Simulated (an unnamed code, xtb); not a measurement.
One start relaxed at several levels (xtb for GFN2-xTB, else the unnamed code in def2-TZVP with def2 ECPs; the unnamed code runs restricted): Pb2Br2, start arrangement: two intended bridges, folded.

```xyz
4

Pb     0.0802    -1.4704    -0.9538
Pb     1.0666     0.6206     1.2471
Br     0.4474     1.3324    -1.4663
Br    -1.5941    -0.4826     1.1730
```
Charge 0, spin multiplicity 1.

Bonds are judged by distance (1.2 times the sum of covalent radii, 1.32 for bridging hydrogen, 1.5 where pieces are held stiffly; atoms across a flat four-ring of two O, N, S or halogen bridges, and doubly bridged s-block atoms, are not joined).

| level | first stationary point | lowering from it (kcal/mol) | final structure | point group | Br–Pb bonds (Å) | Pb–Pb bonds (Å) | lowest mode (cm⁻¹) | rough cost (core-s, shared machine) |
|---|---|---|---|---|---|---|---|---|
| GFN2-xTB | minimum | 0.0 | three-dimensional, 5 bonds (2 Br with 2 neighbours, 2 Pb with 3 neighbours) | C2v | 2.786 | 2.986 | 75 | - |
| PBE0-D3(BJ) | minimum | 0.0 | three-dimensional, 5 bonds (2 Br with 2 neighbours, 2 Pb with 3 neighbours) | C2v | … | … | 71 | 300 |

Task: Estimate the withheld PBE0-D3(BJ) entries.

Result: 
- PBE0-D3(BJ), Br–Pb bonds (Å): 2.845
- PBE0-D3(BJ), Pb–Pb bonds (Å): 2.980

Spin–orbit coupling is left out, which matters for heavy atoms.
